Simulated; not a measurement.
Start from `C[CH](C)[Sn][Cl]` and change one atom or group to get `BOC(C)C`.

PBE0-D4/def2-TZVP geometries, multiplicity 1. Each molecule was computed in one conformer, which needn't be the lowest.

Elements past krypton have def2 core potentials.

| property | `C[CH](C)[Sn][Cl]` |
| --- | --- |
| size of the dipole moment (B3LYP/def2-TZVPP) / D | 2.85 |
| HOMO energy (ωB97M-V/def2-TZVPP) / eV | -8.28 |
| HOMO–LUMO gap (ωB97M-V/def2-TZVPP) / eV | 7.30 |
| HOMO–LUMO gap (PBE0/def2-TZVPP) / eV | 3.53 |
| LUMO energy (B3LYP/def2-TZVPP) / eV | -2.97 |
| LUMO energy (PBE0/def2-TZVPP) / eV | -2.72 |

(1) Give the same properties after the change, and the shifts. (An estimate is asked.)

Results:

(1) The calculation gave: 
```csv
property,`BOC(C)C`,shift
size of the dipole moment (B3LYP/def2-TZVPP) / D,1.83,-1.02
HOMO energy (ωB97M-V/def2-TZVPP) / eV,-10.85,-2.57
HOMO–LUMO gap (ωB97M-V/def2-TZVPP) / eV,12.38,5.08
HOMO–LUMO gap (PBE0/def2-TZVPP) / eV,8.19,4.66
LUMO energy (B3LYP/def2-TZVPP) / eV,-0.53,2.44
LUMO energy (PBE0/def2-TZVPP) / eV,-0.28,2.44
```

With PBE0 the HOMO falls by 2.22 eV and the LUMO rises by 2.44 eV, so the gap widens by about 4.66 eV. PBE moves the HOMO by -1.76 eV and ωB97M-V by -2.57 eV. The zero-point energy changes by 70.6 kJ/mol with +6 modes. Dipoles are sizes alone; their direction can turn.

B3LYP here is the variant with VWN-RPA as its local correlation; programs differ in this.

Positive LUMOs are unbound, so they and the gaps depend on the basis.

Wall times of runs on species here (12 to 14 atoms): PBE0-D4/def2-TZVPP single point (2 runs), 2.7 to 2.9 s each; B97M-V/def2-TZVPP single point (2 runs), 8 to 8.5 s each; wB97M-V/def2-TZVPP single point (2 runs), 10 to 11 s each; PBE0-D4/def2-TZVP relaxation (2 runs), 18 to 25 s each; PBE0-D4/def2-TZVP vibrational analysis (2 runs), 2.6 to 2.8 min each. They ran on 4 to 8 threads of Arm Neoverse V1 (where recorded). Some hosts were shared with other jobs. The program was a development build.
